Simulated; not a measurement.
Reaction (ligand exchange at a B–C bond): `CNBC=S` + H₂S → `CNBS` + `C=S`

Computed with an electronic-structure code on PBE0-D4/def2-TZVP structures; ΔE is electronic, products minus reactants. CCSD(T)/CBS adds triple-zeta CCSD(T) − MP2 to the extrapolated MP2 energy (def2 sets, frozen cores). This one scheme is used for every species. DFT in def2-TZVPP. One conformer a species, not always the lowest.

```
    level  ΔE (kJ/mol)
r2SCAN-D4        -51.3
   r2SCAN        -52.2
```

(1) What does CCSD(T)/CBS give? (Estimate.)

Largest T1 diagnostic among the species: 0.016.

Results:

(1) Computed: -49.5 kJ/mol. The listed levels differ from it by -1.8, -2.7 kJ/mol.

The D4 term adds +4.6 kJ/mol with B3LYP and +2.8 kJ/mol with PBE0; it sums over pairs of atoms, weighted by their polarisabilities, and B3LYP, whose exchange is more repulsive, gets the larger term.

B3LYP here is the variant with VWN-RPA as its local correlation; programs differ in this.

CCSD(T)/CBS has its own doubt, a few kJ/mol and more with outer-core shells, so smaller differences from it don't rank the levels.

Wall-clock times of runs on species here (3 to 11 atoms): PBE0-D4/def2-TZVPP single point (4 runs), 0.25 to 3.6 s each; CCSD(T)/def2-TZVPP single point (4 runs), 0.3 s to 2 min each. They ran on 2 to 4 threads of Arm Neoverse V1 (where recorded). Some hosts were shared with other jobs. The program was a development build.
